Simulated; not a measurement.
Results of a calculation; reference values are marked as such.
Species: Np83+. Configuration: [Ne].

Code: a radial shooting solver on a logarithmic mesh with Libxc functionals. Model: scalar-relativistic Kohn-Sham, exchange-only LDA, spin-polarised, spherical densities, point nucleus.

Energy parts (eV):
| part | energy |
|---|---|
| total | -504946.74 |
| kinetic | 634563.50 |
| electron-nucleus | -1164203.59 |
| Hartree | 29320.20 |
| exchange | -4626.85 |

Orbitals (lengths in bohr, moments of r in powers of bohr; <r^-3> diverges for s and p1/2; r(max) is where P^2 peaks; r(90%) holds 90 % of the orbital's charge):
orbital	occ.	eigenvalue (eV)	<r^4>	<r^-3>	r(90%)	r(max)
1s	2	-127817.4	1.835e-07	-	0.0249	0.007955
2s	2	-30559.37	0.00002352	-	0.0867	0.04715
2p	6	-26735.89	0.00002108	51460	0.0844	0.04028
3s	0	-12614.33	0.0006222	-	0.196	0.1275
3p	0	-11508.42	0.0006779	15450	0.201	0.1283

The highest occupied level is 2p at -26736 eV. For comparison, the ionisation energy in NIST's Atomic Spectra Database is 25870 eV (theoretical). In exact Kohn-Sham theory the highest level is minus the ionisation energy; the functional's error, spin-orbit coupling or QED terms that a run lacks, the filling of open shells and the uncertainty of a tabulated value can all part the two. The density falls to 0.001 e/bohr^3 at r = 0.25 bohr. Summed over all electrons, <r^2> = 0.02750 bohr^2, which gives a Langevin (diamagnetic) susceptibility term of -0.0218 x 10^-6 cm^3/mol.

Beside tabulated values, note that scalar-relativistic runs lack spin-orbit coupling.

Time and hardware: the run behind this took 0.09 s (wall time) on one thread (processor not recorded).
